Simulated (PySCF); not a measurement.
Results of a calculation; reference values are marked as such.
**CH10GeNSi2**

CH10GeNSi2 is a small molecule (built as: Si site whose three back bonds go to NHSiH3, CH3, GeH3), neutral, doublet. The structure, one conformer, was relaxed in the gas phase by PBE0-D3(BJ)/def2-SVP. No frequency run checks that it is a minimum.

SMILES: C[Si]([GeH3])N[SiH3]

```xyz
15

Si   -0.314    0.482    0.787
N     1.237    0.450   -0.035
Si    2.291   -0.899   -0.367
C    -1.163    2.105    0.323
Ge   -1.627   -1.413    0.149
H     1.660    1.369   -0.157
H     1.436   -2.111   -0.535
H     3.056   -0.634   -1.624
H     3.285   -1.174    0.719
H    -0.569    2.969    0.663
H    -1.295    2.183   -0.769
H    -2.153    2.173    0.800
H    -3.064   -1.193    0.667
H    -1.693   -1.618   -1.383
H    -1.098   -2.716    0.778
```
Atoms count from 1 in this order.

EPR values by unrestricted B3LYP, IGLO-III on C N Si, def2-TZVP-core on Ge, pcH-1 on H (-core: s and p functions uncontracted, three tight s functions added).

(1) Predict g and the largest hyperfine couplings. Where does the spin sit?

(2) How do the isotropic couplings move with BHandHLYP?

Results:

(1) g = 2.0013, 2.0024, 2.0038. The spin sits on Si1 (79 %, bonded to 1 C + 1 Ge + 1 N) by Mulliken populations.
```tsv
atom	isotope	isotropic (MHz)	dipolar, principal values (MHz)
Si1	29Si	-508.2	-134.5, 66.6, 67.9
H14	1H	68.5	-1.9, -0.6, 2.4
Ge5	73Ge	-49.5	-7.9, 3.3, 4.6
H11	1H	49.9	-3.7, 0.0, 3.6
C4	13C	37.1	-4.6, -3.9, 8.4
N2	14N	8.8	-6.2, -5.7, 11.9
```

(2) Si1 -508.2 to -539.4 MHz, H14 68.5 to 67.1 MHz, Ge5 -49.5 to -48.7 MHz, H11 49.9 to 50.1 MHz.

Hyperfine couplings lack scalar relativity, which matters from Cu on.

The 2 runs behind this took 7.6 min in all, one thread each of Arm Neoverse V2 on a shared host, launched as `OMP_NUM_THREADS=1 python cluster_run.py task.json out`.
